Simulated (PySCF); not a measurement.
## Simulated characterisation data

PySCF 2.14.0 with density-fitted response routines calculation with NMR shieldings at PBE0/pcSseg-1/GIAO and geometry: GFN2-xTB; averaged over atoms made equivalent by symmetry, fast rotation or ring inversion, non-relativistic, single conformer, no solvent.

δ = σ(ref) − σ, references computed at the same level: $^{1}$H, $^{13}$C vs TMS. Splittings of carbon signals by F and P are missing where no couplings were computed. Where no couplings were computed, multiplicities follow the n + 1 count of equivalent neighbours, and m marks all less simple cases (inequivalent or close neighbours, rings, F or P nearby). Shifts are as computed. Against solution values, carbons near 30 ppm lie about +3 ppm off and those near 130 ppm about +5 ppm; carbons on Cl a further +6 ppm. Of 1211 compounds with measured shifts, 218 miss one by over three times the rms of a fit or turn the order of signals round; such compounds aren't used in these exercises. Carbons bonded to Cl come out too deshielded.

Compound 1 (C₇H₁₁ClOSi). $^{1}$H NMR (600 MHz, computed): δ 7.82 (t, 1H), 4.54 (m, 2H), 3.13 (m, 1H), 1.18 (m, 2H), 1.03 (m, 2H), 0.37 (t, 3H). $^{13}$C{$^{1}$H} NMR (computed): δ 199.7 (C), 155.8 (C), 144.1 (CH), 18.5 (CH), 17.7 (CH2), -8.5 (CH3). Structure: SMILES C[SiH2]/C=C(\Cl)C(=O)C1CC1.

Compound 2 (C₈H₁₇P). $^{1}$H NMR (600 MHz, computed): δ 7.53 (m, 1H), 6.61 (m, 1H), 6.54 (m, 1H), 1.39 (m, 3H), 1.07 (m, 9H), -0.43 (m, 2H). $^{13}$C{$^{1}$H} NMR (computed): δ 144.2 (CH2), 137.8 (CH), 38.6 (C), 26.3 (CH3), 12.4 (CH3), -14.4 (CH2). Structure: `C=C[P@@](=C)(C)C(C)(C)C`.

Compound 3 (C₈H₁₇P). $^{1}$H NMR (600 MHz, computed): δ 2.98 (m, 1H), 1.97 (m, 2H), 1.51 (m, 3H), 1.32 (m, 2H), 0.84 (s, 9H). $^{13}$C{$^{1}$H} NMR (computed): δ 48.4 (CH), 35.5 (C), 26.7 (CH3), 22.7 (CH2), 16.4 (CH3). Structure: `P1(C)CC(C(C)(C)C)C1`.

Cost: 3 timed runs behind this (PBE0/pcSseg-1 NMR shielding; inputs of 21 to 26 atoms) took 67 s to 2.7 min of wall time each, on one thread of Arm Neoverse N1 or Arm Neoverse V1 (where recorded). Some hosts were shared with other jobs.
